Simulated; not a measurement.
One elementary step

Start structure (C₃H₁₁NO₂Si, singlet), relaxed at PBE0-D4/def2-TZVP:

```xyz
18
angstrom
Si 0.5815 -0.7124 0.3164
N -0.3424 0.2856 -0.7188
C -1.7399 0.0679 -1.0012
C 0.1166 1.6041 -1.0820
C 0.6199 -0.2283 2.1098
H 1.0254 0.7804 2.2225
O 2.1622 -0.6561 -0.1406
O -0.0950 -2.2033 0.1277
H -2.3859 0.7737 -0.4574
H -1.9435 0.1993 -2.0722
H -2.0292 -0.9464 -0.7277
H -0.0146 1.7828 -2.1576
H -0.4331 2.3950 -0.5504
H 1.1780 1.7193 -0.8533
H 1.2486 -0.9004 2.6999
H -0.3864 -0.2355 2.5354
H 2.3367 -0.8772 -1.0575
H 0.1014 -2.8488 0.8070
```

The step: C₃H₁₁NO₂Si (CN(C)[Si](C)(O)O) → CH₄O₂Si ([CH2][Si]([OH])[OH]) + C₂H₇N (CNC) (still joined by a long Si–N bond); bonds formed: N2–H6; bonds broken: C5–H6; bonds weakened to dative contacts: Si1–N2. Program: an electronic-structure code. Basis: def2-TZVPP and def2-QZVPP. Cores are frozen in the correlated methods. Extrapolation: Hartree–Fock as exp(−7.88 √X), correlation as X^−2.97. Energies below are by CCSD(T) at an estimated basis limit (MP2 extrapolated from triple and quadruple zeta, plus CCSD(T) − MP2 in triple zeta).

Q: What are the electronic barrier and the energy of the step, from the start structure to the end structure? (To be estimated.)

A: Computed: Barrier 270.6 kJ/mol; step energy 195.3 kJ/mol (uphill); reverse barrier, their difference, 75.3 kJ/mol. Barrier and step energy count from the start structure, the reverse barrier from the end structure.

The saddle point: One imaginary mode of 1340i cm⁻¹.
```
  pair  start (Å)  saddle (Å)  end (Å)
 N2–H6       3.28        1.23     1.02
Si1–N2       1.71        1.88     1.95
 C5–H6       1.09        1.64     3.23
```

Zero-point energy (harmonic, PBE0-D4): ZPE is 391.1 kJ/mol at the start and 376.9 kJ/mol at the saddle, so the barrier goes from 270.6 to 256.3 kJ/mol.

No T1 diagnostic of these runs exceeds 0.012.

Labels in which every atom is bracketed show which atoms are joined, not bond orders.

For scale, one of the runs: CCSD(T)/def2-TZVPP, 382 basis functions, launched by `dft run in.yaml --threads 2 --pin off --events-out ev --progress --plain --max-ram 20480MiB --backend cuda --devices 0, --max-vram 18GiB`. Time: 15 s of wall clock on 2 CPU threads of an AMD EPYC 7R13 and a share of one NVIDIA H100; the host was shared. Peak host memory: 0.88 GiB.
